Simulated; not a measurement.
Gas-phase electronic energies from the program, PBE0-D4/def2-TZVP geometries. CCSD(T)/CBS adds triple-zeta CCSD(T) − MP2 to the extrapolated MP2 energy (def2 sets, frozen cores). DFT in def2-TZVPP. B3LYP here is the variant with VWN-RPA as its local correlation; programs differ in this. For Ge, Se outer-core shells are correlated without core-valence functions, which leaves a few kJ/mol of doubt a bond. Scalar relativity is left out up to krypton. Each species was taken in one conformer, which may not be the lowest.

`C[O][GeH]([CH3])[SeH]` + `ClC1BC1` → `C[O][GeH2][SeH]` + `C[C@@H]1B[C@H]1Cl`  (redistribution)

```csv
level,ΔE (kJ/mol),difference from CCSD(T)/CBS
PBE-D4,37.6,-4.6
B3LYP-D4,39.0,-3.2
ωB97X-V,38.4,-3.8
ωB97M-V,40.9,-1.3
B2PLYP,39.2,-3.0
PBE,35.8,-6.4
r2SCAN,40.1,-2.1
B3LYP,36.2,-6.0
SCS-MP2/def2-TZVPP,41.0,-1.2
CCSD(T)/def2-TZVPP,42.0,-0.2
HF/def2-QZVPP,33.5,-8.7
MP2/def2-QZVPP,44.3,2.1
SCS-MP2/def2-QZVPP,40.8,-1.4
HF/CBS(def2),33.4,-8.8
MP2/CBS(def2),44.6,2.4
CCSD/CBS(def2),41.5,-0.7
CCSD(T)/CBS,42.2,0
```

Largest T1 diagnostic among the species: 0.011.

In def2-TZVPP, CCSD(T) changes the Hartree–Fock value by +7.6 kJ/mol (the triples alone add +0.6 kJ/mol) and MP2 changes it by +10.1 kJ/mol.

CCSD(T)/CBS has its own doubt, a few kJ/mol and more with outer-core shells, so smaller differences from it don't rank the levels.

Wall times of runs on species here (8 to 13 atoms): PBE-D4/def2-TZVPP single point (4 runs), 1.5 to 12 s each on 2 to 4 threads, plus one NVIDIA H100 GPU for one of the runs; PBE0-D4/def2-TZVP vibrational analysis, 54 s on 2 threads. They ran on various AMD EPYC, Arm Neoverse and Intel Xeon processors. The hosts and some GPUs were shared, and the program was a development build.
